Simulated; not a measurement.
Cost and result for the atomization energy of `FC(F)(F)C[O][AlH2]` (11 atoms, 10 bonds).

```xyz
11

F    -1.1889   -1.2602    1.2647
C    -1.1084   -0.4890    0.1925
F    -2.2920   -0.4571   -0.3963
F    -0.2507   -1.1581   -0.6833
C    -0.5130    0.8815    0.4597
O     0.8476    0.7549    0.6394
Al    1.7596   -0.1720   -0.5112
H    -0.7853    1.5169   -0.3960
H    -1.0029    1.2845    1.3531
H     2.7394   -1.2559    0.0799
H     1.7945    0.3546   -2.0025
```

Total charge 0; spin multiplicity 1. The structure was optimised at the PBE0-D4/def2-TZVP level. It is one conformer, not always the lowest. Program: an electronic-structure code. All runs use 4 threads of an Arm Neoverse V1 on a shared host. Times are those of one run each, without the atoms' runs, and a repeat can differ threefold. Electronic energies, without spin–orbit coupling; frozen cores. CCSD(T)/CBS adds CCSD(T) − MP2 in def2-TZVPP to the MP2 limit, and its time is that of the two runs behind it. T1 = 0.012. B3LYP takes the VWN-RPA correlation (the form of Gaussian; ORCA's B3LYP/G).

CCSD(T)/CBS is a level of theory with its own doubt, some kJ/mol a heavy atom from the limit and from the frozen cores, so smaller differences don't rank the functionals.

```json
{"level": "LDA (SPW92)/def2-TZVPP", "functions": "284", "wall time": "1.7 s", "atomization (kcal/mol)": "1170.3", "difference from CCSD(T)/CBS": "180.3", "per bond": "18.0"}
{"level": "revPBE-D4/def2-TZVPP", "functions": "284", "wall time": "2.8 s", "atomization (kcal/mol)": "982.8", "difference from CCSD(T)/CBS": "-7.2", "per bond": "-0.7"}
{"level": "PBE-D4/def2-TZVPP (with forces)", "functions": "284", "wall time": "3.5 s", "atomization (kcal/mol)": "1017.0", "difference from CCSD(T)/CBS": "27.0", "per bond": "2.7"}
{"level": "PBE0-D4/def2-TZVPP", "functions": "284", "wall time": "4.3 s", "atomization (kcal/mol)": "987.3", "difference from CCSD(T)/CBS": "-2.7", "per bond": "-0.3"}
{"level": "BHLYP-D4/def2-TZVPP", "functions": "284", "wall time": "4.6 s", "atomization (kcal/mol)": "941.3", "difference from CCSD(T)/CBS": "-48.7", "per bond": "-4.9"}
{"level": "B3LYP-D4/def2-TZVPP (with forces)", "functions": "284", "wall time": "7 s", "atomization (kcal/mol)": "982.0", "difference from CCSD(T)/CBS": "-8.0", "per bond": "-0.8"}
{"level": "r2SCANh-D4/def2-TZVPP", "functions": "284", "wall time": "7.5 s", "atomization (kcal/mol)": "984.8", "difference from CCSD(T)/CBS": "-5.2", "per bond": "-0.5"}
{"level": "ωB97X-V/def2-TZVPP", "functions": "284", "wall time": "11 s", "atomization (kcal/mol)": "994.2", "difference from CCSD(T)/CBS": "4.2", "per bond": "0.4"}
{"level": "B97M-V/def2-TZVPP", "functions": "284", "wall time": "14 s", "atomization (kcal/mol)": "994.6", "difference from CCSD(T)/CBS": "4.6", "per bond": "0.5"}
{"level": "CCSD(T)/def2-SVP", "functions": "122", "wall time": "16 s", "atomization (kcal/mol)": "941.6", "difference from CCSD(T)/CBS": "-48.4", "per bond": "-4.8"}
{"level": "MP2/def2-QZVPP", "functions": "532", "wall time": "34 s", "atomization (kcal/mol)": "1012.0", "difference from CCSD(T)/CBS": "22.0", "per bond": "2.2"}
{"level": "CCSD(T)/def2-TZVPP", "functions": "284", "wall time": "8.7 min", "atomization (kcal/mol)": "962.4", "difference from CCSD(T)/CBS": "-27.6", "per bond": "-2.8"}
{"level": "CCSD(T)/CBS(def2)", "functions": "–", "wall time": "9.3 min", "atomization (kcal/mol)": "990.0", "difference from CCSD(T)/CBS": "0.0", "per bond": "0.0"}
```

Leaving LDA and LC-ωPBE aside and taking each functional with its dispersion term where it has one, the values spread over 75.7 kcal/mol, from BHLYP-D4 to PBE-D4. LDA lies +158.7 kcal/mol from PBE without D4, its usual overbinding. In def2-TZVPP, CCSD(T) changes the Hartree–Fock value by +268.3 kcal/mol (the triples alone add +18.2 kcal/mol) and MP2 changes it by +301.4 kcal/mol; breaking electron pairs costs correlation energy, which Hartree–Fock lacks. From PBE to PBE0 (25 % exact exchange), in def2-TZVPP and without D4, the atomization energy moves by −28.8 kcal/mol: exact exchange takes away binding that semilocal exchange gives to molecules.
